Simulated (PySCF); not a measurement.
## Field gradients at the hydrogen positions

Species: 2-ethylbutyryl chloride, C₆H₁₁ClO.
Numbering: `[CH3:1][CH2:2][CH:3]([CH2:4][CH3:5])[C:6](=[O:7])[Cl:8]` (hydrogens: H9, H10, H11 on C1; H12, H13 on C2; H14 on C3; H15, H16 on C4; H17, H18, H19 on C5)

Cartesian coordinates in Å at the GFN2-xTB level; atoms count from 1:
```
atom  x, y, z in Å
C1     2.4776    0.1047    0.6198
C2     1.3956   -0.2545   -0.3910
C3    -0.0156   -0.0742    0.1931
C4    -1.0947   -0.5741   -0.7820
C5    -2.4848   -0.5319   -0.1595
C6    -0.2405    1.3886    0.4327
O7    -0.2283    2.2625   -0.3660
Cl8   -0.5547    1.7758    2.1384
H9     2.4116    1.1536    0.8996
H10    3.4632   -0.0753    0.1976
H11    2.3748   -0.4971    1.5201
H12    1.4937    0.3734   -1.2780
H13    1.5120   -1.2960   -0.6968
H14   -0.0930   -0.6232    1.1339
H15   -1.0724    0.0442   -1.6809
H16   -0.8531   -1.5995   -1.0680
H17   -2.7665    0.4893    0.0862
H18   -3.2209   -0.9323   -0.8522
H19   -2.5138   -1.1248    0.7522
```

Level: PBE0/pcSseg-1 (PySCF, non-relativistic); Q(2H) = 0.00286 b; rigid geometry, the same for H and D, with no vibrational averaging.

Task: Rank these positions by the coupling χzz of a deuteron there, largest first.
A. H16 (methylene hydrogen)
B. H17 (methyl hydrogen)
C. H14 (methine hydrogen)

Result: B (210 kHz), A (204 kHz), C (197 kHz).

Task: Tabulate Vzz, the asymmetry η and χzz = 234.96 MHz × Q × Vzz for every hydrogen position.

Result: 
```json
{"atom": "H9", "bonded to": "C1", "bond length (Å)": "1.087", "Vzz (au)": "0.3119", "η": "0.03", "χzz (kHz)": "210"}
{"atom": "H10", "bonded to": "C1", "bond length (Å)": "1.087", "Vzz (au)": "0.3161", "η": "0.02", "χzz (kHz)": "212"}
{"atom": "H11", "bonded to": "C1", "bond length (Å)": "1.088", "Vzz (au)": "0.3135", "η": "0.02", "χzz (kHz)": "211"}
{"atom": "H12", "bonded to": "C2", "bond length (Å)": "1.091", "Vzz (au)": "0.3005", "η": "0.02", "χzz (kHz)": "202"}
{"atom": "H13", "bonded to": "C2", "bond length (Å)": "1.092", "Vzz (au)": "0.3037", "η": "0.03", "χzz (kHz)": "204"}
{"atom": "H14", "bonded to": "C3", "bond length (Å)": "1.092", "Vzz (au)": "0.2930", "η": "0.03", "χzz (kHz)": "197"}
{"atom": "H15", "bonded to": "C4", "bond length (Å)": "1.091", "Vzz (au)": "0.3005", "η": "0.02", "χzz (kHz)": "202"}
{"atom": "H16", "bonded to": "C4", "bond length (Å)": "1.092", "Vzz (au)": "0.3037", "η": "0.03", "χzz (kHz)": "204"}
{"atom": "H17", "bonded to": "C5", "bond length (Å)": "1.088", "Vzz (au)": "0.3118", "η": "0.03", "χzz (kHz)": "210"}
{"atom": "H18", "bonded to": "C5", "bond length (Å)": "1.087", "Vzz (au)": "0.3161", "η": "0.02", "χzz (kHz)": "212"}
{"atom": "H19", "bonded to": "C5", "bond length (Å)": "1.088", "Vzz (au)": "0.3134", "η": "0.02", "χzz (kHz)": "211"}
```

Task: A static deuteron (I = 1) shows a doublet split by (3/2)χ, (3/4)χ(1 + η) and (3/4)χ(1 − η) with the field along z, y and x of the gradient. What are these for H16?

Result: With |χ| = 204.1 kHz and η = 0.032: 306, 158 and 148 kHz, to first order and without motion.

The structure is a single GFN2-xTB conformer in the gas phase; no vibrational or solvent corrections. GFN2-xTB bond lengths can be off by several hundredths of an ångström, more for odd bonds, and the gradients follow them. The basis is small and wasn't made for field gradients, so the couplings can be 20 % off.

Run time: the PBE0/pcSseg-1 NMR shielding run behind this (19 atoms in its input) took 32 s (wall time) on one thread of Arm Neoverse V1, with a peak memory of 0.88 GiB. The host was shared with other jobs.
